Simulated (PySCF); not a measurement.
CH7F2NSi2, SMILES F[SiH2]C([SiH2]F)N. Atoms are numbered in the order given.

```xyz
13

N      0.9098    -1.5526     0.1115
C      0.4218    -0.2857    -0.4854
Si     1.3157     1.2087     0.2217
F      0.9770     1.1958     1.8219
Si    -1.4528    -0.2593    -0.3296
F     -2.1040    -1.3269    -1.3710
H      0.8241    -1.5091     1.1285
H      1.9022    -1.6917    -0.0853
H      0.5897    -0.3150    -1.5817
H      0.8908     2.5295    -0.3253
H      2.7895     1.0200     0.0816
H     -1.9781     1.0906    -0.6819
H     -1.8545    -0.6532     1.0478
```
Charge 0, spin multiplicity 1.

The structure is a stationary point at r2SCAN-D4/def2-SVP. This is a generated structure with no PubChem entry under its InChIKey; it may be hypothetical. Other conformers were not sampled.

Method: PySCF with HF/def2-TZVP.

ESP charges are fitted to the potential on shells at 1.4 to 2.0 van der Waals radii. Atomic charges (e):

| atom | ESP fit | Mulliken | meta-Löwdin |
|---|---|---|---|
| N1 | -0.87 | -0.57 | -0.51 |
| C2 | -0.08 | -0.28 | -0.50 |
| Si3 | 0.44 | 0.66 | 1.09 |
| F4 | -0.29 | -0.44 | -0.57 |
| Si5 | 0.60 | 0.71 | 1.12 |
| F6 | -0.31 | -0.43 | -0.56 |
| H7 | 0.36 | 0.25 | 0.21 |
| H8 | 0.36 | 0.23 | 0.21 |
| H9 | 0.14 | 0.11 | 0.12 |
| H10 | -0.07 | -0.05 | -0.15 |
| H11 | -0.08 | -0.06 | -0.15 |
| H12 | -0.12 | -0.06 | -0.16 |
| H13 | -0.08 | -0.06 | -0.15 |

Computed Mayer and Wiberg (Löwdin basis) orders of the bonds:
| bond | Mayer | Wiberg |
|---|---|---|
| N1–C2 | 0.91 | 1.37 |
| C2–Si3 | 1.00 | 1.11 |
| Si3–F4 | 0.91 | 1.57 |
| C2–Si5 | 0.97 | 1.09 |
| Si5–F6 | 0.94 | 1.60 |
| N1–H7 | 0.93 | 0.95 |
| N1–H8 | 0.94 | 0.96 |
| C2–H9 | 0.92 | 0.81 |
| Si3–H10 | 0.96 | 0.94 |
| Si3–H11 | 0.97 | 0.94 |
| Si5–H12 | 0.97 | 0.93 |
| Si5–H13 | 0.96 | 0.94 |
